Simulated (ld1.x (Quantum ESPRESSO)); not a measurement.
## Logarithmic derivatives: Lr (Z = 103), PAW

ld1.x (Quantum ESPRESSO) 7.5 input, shortened:

```
&input
   title='Lr', zed=103., rel=2, dft='REVPBE', iswitch=3,
   config='[Rn] 5f14 6d1 7s1.75 7p0.25', rel_dist='average'
 /
 &inputp
   pseudotype=3, lpaw=.true., tm=.true., lloc=-1, rcloc=3.10,
   nlcc=.true., new_core_ps=.true., rcore=1.35,
   which_augfun='PSQ', rmatch_augfun_nc=.true.
 /
6
7S  1  0   1.75   0.00  2.00  2.75  0.0
7S  1  0   0.00   0.55  2.00  2.75  0.0
7P  2  1   0.25   0.00  2.55  3.55  0.0
7P  2  1   0.00   0.20  2.55  3.55  0.0
6D  3  2   1.00   0.00  2.75  2.90  0.0
6D  3  2   0.00   1.65  2.75  2.90  0.0
 &test
   configts(1)='6d1 7s1.75 7p0.25'
 /
```

Open shells are filled in proportion to 2j + 1 (rel_dist='average').

The phase is arctan(r·u′/u) with u = r·R(r), unwrapped; energies in Ry, scanned from -2 to 5 Ry. A pole is an energy at which the radial function vanishes at the test radius. The pseudo phase is shifted by a multiple of π to meet the all-electron one at the reference energy, and phase errors are pseudo minus all-electron; the curves can meet again beyond the range given. Levels narrower than the energy grid can be missing from the lists of poles.

**Question.** For each channel, where are the poles, and over which energies does the pseudopotential scatter like the atom?

**Answer.**

| channel | radius (bohr) | reference energy (Ry) | poles, all-electron | poles, pseudo | unbroken range about the reference energy with phases within 0.05 rad | phase error 1 Ry above the reference energy (rad) |
| --- | --- | --- | --- | --- | --- | --- |
| s | 3.84 | -0.40 | 0.21, 4.16 | 0.21, 2.49, 4.23 | below 1.8 | -0.000 |
| p1/2 | 3.84 | -0.14 | 0.89 | 0.88, 3.28 | below 2.0 | -0.000 |
| p3/2 | 3.84 | -0.08 | -1.91, 1.49 | 1.53 | -0.5 to 2.6 | +0.003 |
| d3/2 | 3.84 | -0.15 | 0.11, 3.00 | 0.11, 2.98 | below 4.4 | -0.001 |
| d5/2 | 3.84 | -0.10 | 0.22, 3.16 | 0.22, 3.14 | below 4.6 | -0.000 |

The ghost test of this file was not conclusive.

Phases in the s channel:

| E (Ry) | all-electron | pseudo |
| --- | --- | --- |
| -2.00 | 1.349 | 1.349 |
| -1.76 | 1.326 | 1.326 |
| -1.52 | 1.293 | 1.293 |
| -1.28 | 1.242 | 1.242 |
| -1.04 | 1.151 | 1.151 |
| -0.80 | 0.935 | 0.935 |
| -0.56 | 0.112 | 0.112 |
| -0.32 | -1.098 | -1.098 |
| -0.08 | -1.425 | -1.425 |
| 0.16 | -1.551 | -1.551 |
| 0.40 | -1.626 | -1.626 |
| 0.64 | -1.685 | -1.685 |
| 0.88 | -1.744 | -1.744 |
| 1.12 | -1.817 | -1.817 |
| 1.36 | -1.928 | -1.930 |
| 1.60 | -2.148 | -2.160 |
| 1.84 | -2.746 | -2.821 |
| 2.08 | -3.785 | -3.914 |
| 2.32 | -4.258 | -4.384 |
| 2.56 | -4.439 | -6.335 |
| 2.80 | -4.531 | -7.615 |
| 3.04 | -4.587 | -7.705 |
| 3.28 | -4.627 | -7.753 |
| 3.52 | -4.656 | -7.787 |
| 3.76 | -4.680 | -7.814 |
| 4.00 | -4.700 | -7.835 |
| 4.24 | -4.718 | -7.855 |
| 4.48 | -4.736 | -7.873 |
| 4.72 | -4.753 | -7.891 |
| 4.96 | -4.771 | -7.911 |

Time and hardware: the calculation behind this needed 3.5 s (wall time) on one thread (processor not recorded).
